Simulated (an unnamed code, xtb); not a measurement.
Relative energy of two isomers of C5H3BrO2S

Structure I: `O=C(O)c1ccc(Br)s1`, a singlet. Structure II: `O=C(O)c1cc(Br)cs1`, a singlet. Both are isolated molecules in the gas phase, relaxed with PBE0-D3(BJ)/def2-SVP; the shapes shown needn't be the lowest conformers.

I (Å):

```yaml
atoms:
  - { symbol: C, position_ang: [-2.0865, 2.0330, 1.2332] }
  - { symbol: C, position_ang: [-0.9311, 1.1289, 1.1955] }
  - { symbol: C, position_ang: [-0.9502, -0.2025, 1.5442] }
  - { symbol: C, position_ang: [0.3115, -0.8264, 1.4092] }
  - { symbol: C, position_ang: [1.2646, 0.0574, 0.9567] }
  - { symbol: Br, position_ang: [3.0584, -0.3155, 0.6318] }
  - { symbol: O, position_ang: [-3.1932, 1.7057, 1.5780] }
  - { symbol: O, position_ang: [-1.7739, 3.2755, 0.8381] }
  - { symbol: S, position_ang: [0.6429, 1.6382, 0.6940] }
  - { symbol: H, position_ang: [-2.5871, 3.7996, 0.8936] }
  - { symbol: H, position_ang: [-1.8630, -0.6924, 1.8853] }
  - { symbol: H, position_ang: [0.5218, -1.8724, 1.6302] }
```

II (Å):

```xyz
12

C    -1.4298    2.5646    1.0584
C    -0.6687    1.3089    1.0542
C    -0.9594    0.1144    1.6723
C     0.0410   -0.8558    1.4160
C     1.0590   -0.3870    0.6191
Br   -0.0196   -2.6008    2.0956
O    -1.0912    3.5668    0.4808
O    -2.5525    2.4736    1.7816
S     0.8101    1.2434    0.1714
H    -2.9834    3.3399    1.7268
H    -1.8491   -0.0505    2.2786
H     1.9382   -0.9330    0.2810
```

Task: Estimate E(II) − E(I) at the level CCSD(T)/def2-SVP + ΔMP2/def2-TZVPP.

Result: Too close to call at this level: CCSD(T)/def2-SVP + ΔMP2/def2-TZVPP gives E(II) − E(I) = −1.78 kcal/mol.

Level by level:

```
                             level              geometry  E(II) − E(I) (kcal/mol)  departure from the last row (kcal/mol)  job, with rough time for the two
                          GFN2-xTB              GFN2-xTB                     −1.63                                   +0.15                      optimisation
                         HF/STO-3G              GFN2-xTB                     −0.10                                   +1.68               single point, 0.8 s
                r2SCAN-D4/def2-SVP              GFN2-xTB                     −1.04                                   +0.75               single point, 6.6 s
              PBE0-D3(BJ)/def2-SVP  PBE0-D3(BJ)/def2-SVP                     −1.15                                   +0.64                optimisation, 49 s
                       HF/def2-SVP  PBE0-D3(BJ)/def2-SVP                     −1.97                                   −0.19           part of the CCSD(T) run
                      MP2/def2-SVP  PBE0-D3(BJ)/def2-SVP                     −1.44                                   +0.34           part of the CCSD(T) run
                  CCSD(T)/def2-SVP  PBE0-D3(BJ)/def2-SVP                     −1.59                                   +0.19                      single point
CCSD(T)/def2-SVP + ΔMP2/def2-TZVPP  PBE0-D3(BJ)/def2-SVP                     −1.78                                                     single point, 3.6 min
```

As drawn, both hold the same kinds of bond in the same numbers.

HF/STO-3G finds them nearly level. The largest departure from CCSD(T)/def2-SVP + ΔMP2/def2-TZVPP is that of HF/STO-3G, 1.68 kcal/mol. The last row adds to CCSD(T) the change of the MP2 difference between the two basis sets, here −0.19 kcal/mol.

With thermal terms from frequencies at re-optimised GFN2-xTB minima (ideal gas, soft modes damped towards free rotors, one conformer each, 298.15 K, 1 atm): on the last row, ΔE + ΔZPE = −1.81, ΔH = −1.83, ΔG = −1.81 kcal/mol.

The correlated steps freeze 21 core orbitals; the filled d shell of Br is correlated, in a basis made for valence electrons. Programs: unnamed code, xtb 6.7.1; the last row on 4 threads of Arm Neoverse V1 on a shared host.
